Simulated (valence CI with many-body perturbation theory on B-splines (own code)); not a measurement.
Results of a calculation; reference values are marked as such.
From CI to CI+MBPT in Am VI

Level of theory: configuration interaction combined with many-body perturbation theory (CI+MBPT): four valence electrons over a frozen Dirac-Fock core [Rn], a basis of 8 s, 8 p, 9 d, 9 f, 6 g, 3 h, 2 i functions for each j, with the one-electron correlation potential Σ1 (screened to all orders), the two-electron term Σ2, the three-electron term Σ3, Breit, model QED; the open f shell's mean field enters the energy denominators; selected single and double excitations, second order for the rest, scaled by the run's own slope (own B-spline code, finite nucleus).

With an open or low-lying f shell, different configurations can be misplaced against each other by up to about 5,000 cm⁻¹. No measured spectrum was set against this ion. As an estimate, terms of the open shell hold to a few per cent of their energy, and close levels can change places. Core correlation moves these levels by up to 6100 cm⁻¹, and in measured spectra 5 to 20 % of such shifts remained as error; rates that hang on mixing are uncertain with them. Among the levels kept, up to 350 cm⁻¹ of a level comes from second order outside the variational space, and about a tenth of that is noise between levels of different J, which matters for small intervals. Only levels of the ground parity were solved; by the run's estimate the other parity begins above the list, which can be wrong where configurations are misplaced.

Each rung adds one term. CI alone is the Dirac-Coulomb CI over the frozen core; QED comes last and gives the full result, which names the levels. Energies are above (5f5/2^4) J=4 on the same rung, in cm⁻¹. A blank means that the level has no clear partner on that rung.

Levels are named by their leading jj configuration (3d3/2^4 stands for four electrons in 3d with j = 3/2), which in mixed levels can hold well under half, so a name can repeat and another be missing. Letters in brackets count levels of one name in rising energy.

```csv
Level,CI alone
(5f5/2^3 5f7/2) J=5 [a],4826
(5f5/2^4) J=2,12138
(5f5/2^2 5f7/2^2) J=6 [a],9098
(5f5/2^3 5f7/2) J=1 [a],13878
(5f5/2^3 5f7/2) J=4 [a],14766
(5f5/2^3 5f7/2) J=7 [a],12701
(5f5/2^3 5f7/2) J=3 [a],16342
(5f5/2^3 5f7/2) J=2 [a],18008
(5f5/2^3 5f7/2) J=2 [b],18344
(5f5/2^3 5f7/2) J=8 [a],15792
(5f5/2^3 5f7/2) J=3 [b],18819
(5f5/2^2 5f7/2^2) J=6 [b],19697
(5f5/2^3 5f7/2) J=5 [b],20792
(5f5/2^2 5f7/2^2) J=4 [a],21360
(5f5/2^3 5f7/2) J=7 [b],21596
(5f5/2^3 5f7/2) J=8 [b],23680
```

Q: What do these energies become with core correlation, Breit and QED?

A: (5f5/2^3 5f7/2) J=5 [a] 6241 (+1414); (5f5/2^4) J=2 10653 (-1485); (5f5/2^2 5f7/2^2) J=6 [a] 11290 (+2192); (5f5/2^3 5f7/2) J=1 [a] 13903 (+25); (5f5/2^3 5f7/2) J=4 [a] 14994 (+228); (5f5/2^3 5f7/2) J=7 [a] 15061 (+2360); (5f5/2^3 5f7/2) J=3 [a] 16698 (+356); (5f5/2^3 5f7/2) J=2 [a] 16978 (-1030); (5f5/2^3 5f7/2) J=2 [b] 17703 (-640); (5f5/2^3 5f7/2) J=8 [a] 18132 (+2340); (5f5/2^3 5f7/2) J=3 [b] 18166 (-654); (5f5/2^2 5f7/2^2) J=6 [b] 21736 (+2039); (5f5/2^3 5f7/2) J=5 [b] 21774 (+982); (5f5/2^2 5f7/2^2) J=4 [a] 22642 (+1282); (5f5/2^3 5f7/2) J=7 [b] 23385 (+1788); (5f5/2^3 5f7/2) J=8 [b] 25513 (+1834).

Q: How does the ionisation energy move along the ladder, and which term matters most?

A: CI alone 60.603, + Σ1 63.923, + Σ2 69.864, + Σ3 69.919, + Breit 70.036, + QED 70.074 eV. The largest step is Σ2, 5.942 eV. NIST lists 67.9 ± 2 eV (theoretical).

Timing: the run behind this needed 10 min (wall time) on one thread of Intel Xeon at 2.3 GHz. The host was shared with other jobs, which can slow a run.
